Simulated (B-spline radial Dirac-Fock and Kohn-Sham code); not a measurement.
**X-ray lines that fill the 3d5/2 vacancy in Fr³⁺**

System: Fr³⁺, configuration 1s2 2s2 2p6 3s2 3p6 3d10 4s2 4p6 4d10 4f14 5s2 5p6 5d10 6s2 6p4.

Input file task.json (cfg lists n, l and occupation; rrms is the nuclear radius in fm):

```json
{"items": [{
  "Z": 87,
  "q": 3,
  "cfg": [[1, 0, 2], [2, 0, 2], [2, 1, 6], [3, 0, 2], [3, 1, 6], [3, 2, 10], [4, 0, 2], [4, 1, 6], [4, 2, 10], [4, 3, 14], [5, 0, 2], [5, 1, 6], [5, 2, 10], [6, 0, 2], [6, 1, 4]],
  "A": 223,
  "rrms": 5.6951,
  "do": ["binding", "quiet", "decay"],
  "holes": ["K", "L1", "L2", "L3", "M1", "M2", "M3", "M4", "M5", "N1", "N2", "N3", "N4", "N5", "N6", "N7"]
}]}
```

Run with: `python xray_run.py task.json out`

The computed values come from an atomic code on a B-spline grid: a relativistic independent-particle model: LDA orbitals of the hole state, radiative multipoles to third order, Auger rates from the Coulomb interaction with a continuum orbital, Dirac-Fock energies.

```
       line  multipole  energy (eV)  width (meV)  share (%)
Mζ1 (M5-N3)         E1       2155.6         3.31       2.89
Mα2 (M5-N6)         E1       2738.2         5.37       4.68
Mα1 (M5-N7)         E1       2745.6          105       91.7
      M5-O3         E1            –        0.705      0.616
      M5-P3         E1       2993.7       0.0809     0.0707
```

The listed lines hold 100.0 % of the radiative rate. A dash stands for an energy that rests on an unreliable hole state. The radiative width is 0.115 eV in the length form and 0.115 eV in the velocity form; the two differ because the transition energies are not eigenvalue differences of the potential that gave the orbitals.
